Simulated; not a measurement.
All-electron atom: Cn I in [Hg] 5f14 6p5 6d10 7s2 7p1 (a chosen configuration; the ground configuration is not known).

Calculated with a radial shooting solver on a logarithmic mesh with Libxc functionals: scalar-relativistic Kohn-Sham, exchange-only B88, spin-unpolarised, spherical densities, point nucleus.

Energy parts (eV):
part                   energy
total             -1280660.54
kinetic            1730025.25
electron-nucleus  -3446526.56
Hartree             454345.31
exchange            -18504.54

Orbitals (lengths in bohr, moments of r in powers of bohr; r(max) is where P^2 peaks):
| orbital | occ. | eigenvalue (eV) | r(max) |
|---|---|---|---|
| 1s | 2 | -193820.4 | 0.005187 |
| 2s | 2 | -39476.93 | 0.03401 |
| 2p | 6 | -29388.37 | 0.03185 |
| 3s | 2 | -10569.46 | 0.09874 |
| 3p | 6 | -7885.088 | 0.1080 |
| 3d | 10 | -6309.118 | 0.08951 |
| 4s | 2 | -3016.649 | 0.2192 |
| 4p | 6 | -2151.061 | 0.2468 |
| 4d | 10 | -1551.583 | 0.2496 |
| 4f | 14 | -994.8883 | 0.2103 |
| 5s | 2 | -782.7729 | 0.4371 |
| 5p | 6 | -495.6898 | 0.5034 |
| 5d | 10 | -277.6689 | 0.5538 |
| 6s | 2 | -143.1355 | 0.8662 |
| 5f | 14 | -78.3168 | 0.6125 |
| 6p | 5 | -65.9980 | 1.057 |
| 7s | 2 | -11.5729 | 2.002 |
| 6d | 10 | -11.5116 | 1.369 |
| 7p | 1 | -1.6741 | 3.205 |

The highest occupied level is 7p at -1.674 eV. The density falls to 0.001 e/bohr^3 at r = 4.63 bohr. Summed over all electrons, <r^2> = 94.14 bohr^2, which gives a Langevin (diamagnetic) susceptibility term of -74.6 x 10^-6 cm^3/mol.

Run time: the calculation behind this needed 0.24 s of wall time on one thread (processor not recorded).
